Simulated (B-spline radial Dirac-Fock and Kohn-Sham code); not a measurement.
# Satellites and hypersatellites of the K lines of Ra⁷⁶⁺

System: radium as Ra⁷⁶⁺ in the configuration 1s2 2s2 2p6 3s2.

Model: relaxed Dirac-Fock hole states (ΔSCF) with Breit and QED corrections and a finite nucleus. Program: a B-spline atomic structure program. Each two-hole energy is an average over J within one jj subconfiguration, not an observable level; in light atoms, where LS coupling holds, the j-resolved values are not observed lines, and for a K spectator the Kα1 hypersatellite is nearly forbidden. No correlation.

Lines without a spectator: Kα2 (K-L2) 85785.4 eV, Kα1 (K-L3) 88918.7 eV. Shifts in eV with one spectator hole (a dash: not computed, or left out as unreliable):

| spectator hole | Kα2 | Kα1 |
| --- | --- | --- |
| K (1s) | +1303.0 | +1452.8 |
| L2 (2p1/2) | +189.7 | +269.7 |
| L3 (2p3/2) | +119.9 | +142.8 |
